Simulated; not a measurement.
All-electron atom: U XV in [Xe] 4f14 5d10.

Calculated with a radial shooting solver on a logarithmic mesh with Libxc functionals: Dirac Kohn-Sham, PBE, spin-unpolarised, spherical densities, point nucleus.

Energy parts (eV):
| part | energy |
|---|---|
| total | -762775.23 |
| kinetic | 936385.57 |
| electron-nucleus | -1952476.73 |
| Hartree | 266121.33 |
| exchange-correlation | -12805.41 |

Orbitals (lengths in bohr, moments of r in powers of bohr):
orbital	occ.	eigenvalue (eV)	<1/r>
1s1/2	2	-116068.1	123.1
2s1/2	2	-21863.00	31.09
2p1/2	2	-21084.09	30.97
2p3/2	4	-17253.98	22.79
3s1/2	2	-5690.292	11.30
3p1/2	2	-5337.612	11.19
3p3/2	4	-4454.920	9.031
3d3/2	4	-3899.030	8.934
3d5/2	6	-3720.067	8.499
4s1/2	2	-1619.036	4.845
4p1/2	2	-1460.364	4.730
4p3/2	4	-1229.802	3.988
4d3/2	4	-977.8570	3.808
4d5/2	6	-935.4220	3.656
4f5/2	6	-604.5770	3.391
4f7/2	8	-593.4855	3.334
5s1/2	2	-530.8745	2.167
5p1/2	2	-468.7526	2.059
5p3/2	4	-412.3994	1.794
5d3/2	4	-319.8253	1.603
5d5/2	6	-310.8879	1.552

The highest occupied level is 5d5/2 at -310.89 eV. The density falls to 0.001 e/bohr^3 at r = 2.02 bohr. Summed over all electrons, <r^2> = 17.63 bohr^2, which gives a Langevin (diamagnetic) susceptibility term of -14 x 10^-6 cm^3/mol. For comparison, the ionisation energy in NIST's Atomic Spectra Database is 323 eV (theoretical). In exact Kohn-Sham theory the highest level is minus the ionisation energy; the functional's error, spin-orbit coupling or QED terms that a run lacks, the filling of open shells and the uncertainty of a tabulated value can all part the two.

The calculation behind this took 0.16 s of wall time on one thread (processor not recorded).
